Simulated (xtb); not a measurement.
The xtb input:
```
$ xtb mol.xyz --gfn 0 --chrg 1 --etemp 1000 --json

# file mol.xyz
23

C      2.94369932     1.91177469     0.71550495
C      2.64124402     0.60970739    -0.00095751
O      1.23034019     0.45642314    -0.11564129
Si     0.26214938    -0.71284220    -0.59849238
C      0.14484599    -2.26186060     0.46752199
O     -1.19706517     0.23157620    -0.16869727
C     -2.57050323    -0.06891096    -0.48509897
C     -3.48893689     0.46102128     0.59570044
H      4.01886965     2.03260516     0.80233655
H      2.54227533     2.75459528     0.15936291
H      2.51145476     1.90704963     1.71253350
H      3.06763268     0.60847316    -1.00682324
H      3.04307334    -0.24286950     0.55099586
H      0.16235563    -0.85531801    -2.04114479
H     -0.73270441    -2.86366227     0.24628526
H      0.11483817    -2.01364593     1.52946283
H      1.00638691    -2.90789398     0.31757368
H     -1.07031623     1.16675901     0.05768486
H     -2.81443888     0.36276476    -1.45966455
H     -2.62611340    -1.15430626    -0.55532193
H     -4.51458084     0.19196662     0.36207418
H     -3.43148187     1.54550862     0.65987693
H     -3.23563725     0.03337901     1.56234442
```

Question: Estimate the total energy (a free energy at this electronic temperature) that GFN0-xTB (xtb) returns for this input.

Answer: -25.6008 Eh

Question: What is the computed HOMO-LUMO gap (GFN0-xTB)?

Answer: 4.91 eV

Question: Estimate the partial charges in atom order that GFN0-xTB returns for this input.

Answer: C1 -0.42, C2 0.18, O3 -0.52, Si4 0.72, C5 -0.69, O6 -0.47, C7 0.03, C8 -0.41, H9 0.19, H10 0.21, H11 0.21, H12 0.09, H13 0.08, H14 -0.04, H15 0.24, H16 0.25, H17 0.24, H18 0.29, H19 0.12, H20 0.11, H21 0.19, H22 0.19, H23 0.20
